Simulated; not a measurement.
Results of a calculation; reference values are marked as such.
Minus the highest occupied eigenvalue as an estimate of the ionisation energy, No60+ to No79+. The LB94 potential has the -1/r tail that LDA and GGA lack but no energy functional. Level of theory: scalar-relativistic Kohn-Sham, LB94 model potential, spin-polarised, spherical densities, finite nucleus; open shells are filled with parallel spins first (spin-orbit coupling, left out, can overturn this in heavy ions); Fermi nuclear charge, rms radius 5.9 fm (estimated from 0.836 A^(1/3) + 0.57 fm) (a radial shooting solver on a logarithmic mesh with Libxc functionals).

species,configuration,HOMO,-e(HOMO) (eV),<r> (bohr),"IE, NIST (eV)",kind
No60+,[Kr] 4d6,4d down,4001.8,0.269,3962,theory
No61+,[Kr] 4d5,4d up,4099.2,0.268,4045,theory
No62+,[Kr] 4d4,4d up,4185.7,0.267,4234,theory
No63+,[Kr] 4d3,4d up,4272.8,0.265,4320,theory
No64+,[Kr] 4d2,4d up,4360.4,0.264,4413,theory
No65+,[Kr] 4d1,4d up,4448.7,0.262,4500,theory
No66+,[Kr],4p,4995.6,0.264,4850,theory
No67+,[Ar] 3d10 4s2 4p5,4p down,5084.1,0.263,4930,theory
No68+,[Ar] 3d10 4s2 4p4,4p down,5173.3,0.262,5030,theory
No69+,[Ar] 3d10 4s2 4p3,4p up,5270.3,0.261,5110,theory
No70+,[Ar] 3d10 4s2 4p2,4p up,5360.2,0.260,5750,theory
No71+,[Ar] 3d10 4s2 4p1,4p up,5450.8,0.259,5850,theory
No72+,[Ar] 3d10 4s2,4s,6164.9,0.243,6110,theory
No73+,[Ar] 3d10 4s1,4s up,6264.2,0.243,6210,theory
No74+,[Ar] 3d10,3d,9784.4,0.118,9680,theory
No75+,[Ar] 3d9,3d down,9979.2,0.117,9860,theory
No76+,[Ar] 3d8,3d down,10175.0,0.116,10060,theory
No77+,[Ar] 3d7,3d down,10371.9,0.116,10270,theory
No78+,[Ar] 3d6,3d down,10569.5,0.115,10470,theory
No79+,[Ar] 3d5,3d up,10809.4,0.114,10660,theory

Reference values: NIST Atomic Spectra Database (exp. = measured, semi-emp. = semi-empirical, theory = theoretical value adopted there). Open shells are spherical and high-spin; term and fine-structure splittings are not resolved. Spin-orbit splitting is averaged out at the scalar-relativistic level.

Timing: 20 timed runs behind this took 0.13 to 0.2 s of wall time each (median 0.17 s), on one thread (processor not recorded).
